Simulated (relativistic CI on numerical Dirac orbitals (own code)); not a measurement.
# Mg3+ to Ra3+: a trend down a group

Method of calculation: Dirac-Coulomb-Breit CI, separate exchange-only KLI orbitals for each configuration, model QED, valence Slater integrals scaled by 0.85 (own radial code, finite nucleus).

Each species is treated in one configuration, given outside its closed core. Radial values are for the open shell of highest l, unscaled and averaged over j; ζ includes the Breit term. Labels give the leading LS character, summed over repeated terms.

```
 Ion  Configuration  Its lowest level  LS weight (%)    g_J  g√(J(J+1))  Next level  E (cm⁻¹)  ⟨r⟩ (bohr)  ⟨r²⟩ (bohr²)
Mg3+            2p5                 ?              ?      ?           ?           ?         ?           ?             ?
Ca3+            3p5           2P°_3/2            100  1.334        2.58     2P°_1/2    3151.2       1.211         1.708
Sr3+            4p5           2P°_3/2            100  1.334        2.58     2P°_1/2    9787.8       1.501         2.569
Ba3+            5p5           2P°_3/2            100  1.334        2.58     2P°_1/2     17877       1.847         3.835
Ra3+            6p5           2P°_3/2            100  1.334        2.58     2P°_1/2     50391       2.002         4.494
```

(1) Fill in the row of Mg3+.

With one configuration, terms of near-neutral atoms and ions can be 10 to 25 % off, and close levels can change places.

Answers

(1) Its lowest level 2P°_3/2; LS weight (%) 100; g_J 1.334; g√(J(J+1)) 2.58; Next level 2P°_1/2; E (cm⁻¹) 2202.8; ⟨r⟩ (bohr) 0.639; ⟨r²⟩ (bohr²) 0.5117.

Cost: 5 timed runs behind this took 0.06 to 0.17 s of wall time each (median 0.08 s), on one thread (processor not recorded).
